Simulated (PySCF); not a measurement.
Compound: C5H6F2O.
SMILES with atom numbers: `[F:1][CH:2]([F:3])/[CH:4]=[CH:5]\[C@@H:6]1[CH2:7][O:8]1` (hydrogens: H9 on C2; H10 on C4; H11 on C5; H12 on C6; H13, H14 on C7)

The same species was optimised twice, with GFN2-xTB and with PBE0-D3(BJ)/def2-SVP (PySCF), and the same property calculations (PySCF, gas phase) were run on both structures.

```tsv
coordinate	GFN2-xTB	PBE0-D3(BJ)/def2-SVP	change
C7–O8 (Å)	1.394	1.407	+0.013
C6–O8 (Å)	1.399	1.410	+0.011
C4=C5 (Å)	1.327	1.337	+0.010
C2–F3 (Å)	1.367	1.364	-0.003
F1–C2 (Å)	1.356	1.353	-0.003
C2–C4 (Å)	1.499	1.497	-0.002
C5–C6 (Å)	1.479	1.480	+0.001
C6–C7 (Å)	1.475	1.474	-0.001
F1–C2–F3 (°)	105.6	107.2	+1.6
C5–C6–O8 (°)	120.9	119.4	-1.5
F1–C2–C4 (°)	110.2	109.0	-1.2
C2–C4–C5 (°)	125.7	126.6	+0.9
F3–C2–C4 (°)	110.3	109.6	-0.7
C6–O8–C7 (°)	63.7	63.1	-0.6
C7–C6–O8 (°)	58.0	58.4	+0.4
C5–C6–C7 (°)	122.2	121.9	-0.3
F1–C2–C4–C5 (°)	155	157	+2
C4–C5–C6–C7 (°)	56	61	+5
```

Rotational constants: A = 3822, B = 1366, C = 1203 MHz (GFN2-xTB) against A = 3888, B = 1359, C = 1190 MHz (PBE0-D3(BJ)/def2-SVP). Point groups within 0.08 Å: C1 and C1.

On the GFN2-xTB structure: HOMO (eV) -7.89 [PBE0/pcSseg-1]; LUMO (eV) -0.82 [PBE0/pcSseg-1]; dipole (D) 3.40 [PBE0/pcSseg-1]; GIAO shielding of F1 (ppm) 312.3 [PBE0/pcSseg-1]; GIAO shielding of C2 (ppm) 70.2 [PBE0/pcSseg-1]; GIAO shielding of F3 (ppm) 292.8 [PBE0/pcSseg-1]; GIAO shielding of C4 (ppm) 50.5 [PBE0/pcSseg-1]; GIAO shielding of C5 (ppm) 44.2 [PBE0/pcSseg-1]; GIAO shielding of C6 (ppm) 137.8 [PBE0/pcSseg-1]; GIAO shielding of C7 (ppm) 135.7 [PBE0/pcSseg-1]; GIAO shielding of O8 (ppm) 319.7 [PBE0/pcSseg-1].

**Question.** What do these properties become on the PBE0-D3(BJ)/def2-SVP structure?

**Answer.** 
```tsv
property	level	on GFN2-xTB	on PBE0-D3(BJ)/def2-SVP	change
HOMO (eV)	PBE0/pcSseg-1	-7.89	-7.85	+0.04
LUMO (eV)	PBE0/pcSseg-1	-0.82	-0.79	+0.03
dipole (D)	PBE0/pcSseg-1	3.40	3.43	+0.03
energy, GFN2-xTB geometry as zero (kcal/mol)	PBE0/pcSseg-1	0.0	-0.7	-0.7
GIAO shielding of F1 (ppm)	PBE0/pcSseg-1	312.3	313.5	+1.2
GIAO shielding of C2 (ppm)	PBE0/pcSseg-1	70.2	70.9	+0.7
GIAO shielding of F3 (ppm)	PBE0/pcSseg-1	292.8	294.5	+1.7
GIAO shielding of C4 (ppm)	PBE0/pcSseg-1	50.5	47.6	-2.9
GIAO shielding of C5 (ppm)	PBE0/pcSseg-1	44.2	42.5	-1.7
GIAO shielding of C6 (ppm)	PBE0/pcSseg-1	137.8	134.9	-2.9
GIAO shielding of C7 (ppm)	PBE0/pcSseg-1	135.7	133.4	-2.3
GIAO shielding of O8 (ppm)	PBE0/pcSseg-1	319.7	317.5	-2.2
```

The heavy atoms differ by 0.053 Å rms after alignment. Among bonds between heavy atoms C7–O8 changes most (+0.013 Å). Changes are differences of the printed values. Neither structure is proved a minimum here.

The values belong to the conformer `[F:1][CH:2]([F:3])/[CH:4]=[CH:5]\[C@@H:6]1[CH2:7][O:8]1`: F1–C2–C4–C5 157°, C4–C5–C6–C7 61°.

Wall times with 14 atoms in the input: PBE0/pcSseg-1 NMR shielding (2 runs), 15 to 16 s each; PBE0-D3(BJ)/def2-SVP geometry optimisation, 73 s. They ran on one thread (processor not recorded). This isn't a like-for-like benchmark.
